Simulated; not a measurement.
The numbers below are computed, except where a source is named.
The indium ion In+, 48 electrons, occupied as [Kr] 4d10 5s2. Level of theory: Dirac Kohn-Sham, PBE, spin-unpolarised, spherical densities, point nucleus; speed of light set to 13703.6 atomic units (100 times the physical value, a model run) (a radial shooting solver on a logarithmic mesh with Libxc functionals).

Radial electron density D(r) = 4 pi r^2 rho(r):

r (bohr)  D(r) (e/bohr)
0.00137           1.705
0.001582          2.227
0.001812          2.858
0.002093          3.709
0.002417          4.792
0.002791          6.161
0.003224          7.877
0.003723          10.00
0.0043            12.61
0.004966          15.76
0.005689          19.27
0.00657           23.59
0.007588          28.49
0.008763          33.89
0.01012           39.63
0.01169           45.43
0.0135            50.93
0.01559           55.68
0.01786           59.05
0.02063           61.06
0.02382           61.28
0.02751           59.83
0.03177           57.31
0.03669           54.76
0.04237           53.46
0.04894           54.62
0.05607           58.48
0.06475           65.00
0.07478           72.29
0.08636           77.74
0.09974           78.92
0.1152            74.90
0.133             67.18
0.1536            59.39
0.176             55.50
0.2033            56.75
0.2348            61.52
0.2711            64.81
0.3131            61.83
0.3616            51.49
0.4176            37.41
0.4823            25.42
0.5525            19.64
0.6381            19.25
0.737             21.29
0.8511            21.98
0.9829            19.72
1.135             15.35
1.311             10.63
1.514             6.811
1.735             4.362
2.003             2.770
2.314             1.813
2.672             1.185
3.086            0.7317
3.564            0.4060
4.116            0.1950
4.753           0.07837
5.445           0.02715
6.289          0.006887
7.263          0.001304
8.388         0.0001779

D(r) has 4 maxima, at r = 0.0225, 0.0958, 0.275, 0.824 bohr, and minima at 0.0431, 0.183, 0.599 bohr, inside which lie 2.03, 11.33, 28.98 electrons.

The calculation behind this took 0.09 s on one thread (processor not recorded).
